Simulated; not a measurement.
## Which is lower?

Two relaxed structures of CH2BNSe, closed shell (PBE0-D4/def2-TZVP; forces vanish, vibrations not checked).

A:

```
6
angstrom
N 0.0317 -0.1811 -0.0169
B -0.2049 1.1943 0.1081
C 0.2311 -1.3461 -0.1221
Se 0.5185 -3.0257 -0.2735
H 0.3247 1.7868 0.9985
H -0.9273 1.7241 -0.6804
```

B:

```json
{"atom": "N1", "x (Å)": "-0.4023", "y (Å)": "0.8978", "z (Å)": "-0.2287"}
{"atom": "B2", "x (Å)": "0.0307", "y (Å)": "-0.2565", "z (Å)": "-0.1208"}
{"atom": "C3", "x (Å)": "0.5732", "y (Å)": "-1.6636", "z (Å)": "0.0225"}
{"atom": "Se4", "x (Å)": "-0.1448", "y (Å)": "-3.0176", "z (Å)": "-0.8376"}
{"atom": "H5", "x (Å)": "1.4274", "y (Å)": "-1.8477", "z (Å)": "0.6716"}
{"atom": "H6", "x (Å)": "-0.7780", "y (Å)": "1.8085", "z (Å)": "-0.3411"}
```

Computed with an electronic-structure code (basis: def2-TZVPP); correlated methods freeze the cores. Filled d shells of the heavier atoms are correlated. The def2 sets are not built for correlating such inner shells, so the correlated values are less sure here. B3LYP uses VWN-RPA correlation.

(1) Which structure is lower at CCSD(T), and by how much? (To be estimated.)

No T1 diagnostic of these runs exceeds 0.018. The restricted Hartree–Fock reference is unstable towards an unrestricted one at one or more of these structures.

Answers

(1) Computed: A, by 41.3 kJ/mol (electronic energy, against the other). By their contacts, A is CH₂BNSe ([BH2][N][C][Se]) and B is CH₂BNSe ([NH][B][CH][Se]).

All methods give the same order:

```json
{"method": "PBE-D4", "E(B) − E(A) (kJ/mol)": "60.1"}
{"method": "r2SCAN-D4", "E(B) − E(A) (kJ/mol)": "69.8"}
{"method": "PBE0-D4", "E(B) − E(A) (kJ/mol)": "60.0"}
{"method": "B3LYP-D4", "E(B) − E(A) (kJ/mol)": "61.5"}
{"method": "wB97M-V", "E(B) − E(A) (kJ/mol)": "48.6"}
{"method": "HF", "E(B) − E(A) (kJ/mol)": "80.8"}
{"method": "MP2", "E(B) − E(A) (kJ/mol)": "48.7"}
{"method": "CCSD", "E(B) − E(A) (kJ/mol)": "42.0"}
{"method": "CCSD(T)", "E(B) − E(A) (kJ/mol)": "41.3"}
```

Labels in which every atom is bracketed show which atoms are joined, not bond orders.

For scale, one of the runs: CCSD(T)/def2-TZVPP, 169 basis functions, launched by `dft run in.yaml --threads 2 --pin off --events-out ev --progress --plain --max-ram 4352MiB`. The run took 48 s on 2 CPU threads of an Arm Neoverse V2 (shared host), with 1.5 GiB of host memory at its peak.
